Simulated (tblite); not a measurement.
F$_{6}$Ga$_{2}$, singlet, geometry from GFN2-xTB (such geometries of metal compounds can be far from the true shape); GFN1-xTB in tblite 0.6.0.

The tblite input:
```
$ tblite run mol.xyz --method gfn1 --charge 0 --spin 0 --json tblite.json --no-restart

# file mol.xyz
8

Ga     1.49344087    -0.01219312     0.00487667
Ga    -1.49344087     0.01219312    -0.00487667
F      0.00997629     1.22366173     0.00435718
F      2.24652535    -0.02381665     1.54492966
F      2.25665567    -0.01294933    -1.53022501
F     -0.00997629    -1.22366173    -0.00435718
F     -2.25665567     0.01294933     1.53022501
F     -2.24652535     0.02381665    -1.54492966
```

It wrote (shortened):

```
xTB calculator
 | screened Coulomb repulsion
 | Coulomb electrostatics
 |  * isotropic Klopman-Ohno-Mataga-Nishimoto electrostatics
 |  * onsite third-order electrostatics
 | DFT-D3(BJ) dispersion correction

halogen bonding energy    0.0000000000000E+00 Eh
repulsion energy          2.5602316359039E-02 Eh
dispersion energy        -2.1414508153402E-03 Eh
number of electrons       4.8000000000000E+01 e
integral cutoff           4.0000000000000E+01 bohr

------------------------------------------------------------
  cycle        total energy    energy error   density error
------------------------------------------------------------
      1     -33.04295009219  -3.3066411E+01   7.3548185E-01
      2     -33.74614573127  -7.0319564E-01   2.5757792E-01
      3     -33.74640372713  -2.5799586E-04   1.0877350E-01
      4     -33.73448435417   1.1919373E-02   6.5734996E-02
      5     -33.75034210027  -1.5857746E-02   1.1940728E-03
      6     -33.75033883274   3.2675374E-06   1.4789914E-03
      7     -33.75034546637  -6.6336283E-06   5.6439165E-04
      8     -33.75034657773  -1.1113637E-06   3.2422890E-05
      9     -33.75034658023  -2.4977282E-09   1.8878518E-05
------------------------------------------------------------

electronic energy        -3.3773807445770E+01 Eh
total energy             -3.3750346580227E+01 Eh

Post processing:
 | Mayer-Wiberg bond orders

[Info] JSON dump of results written to 'tblite.json'
```
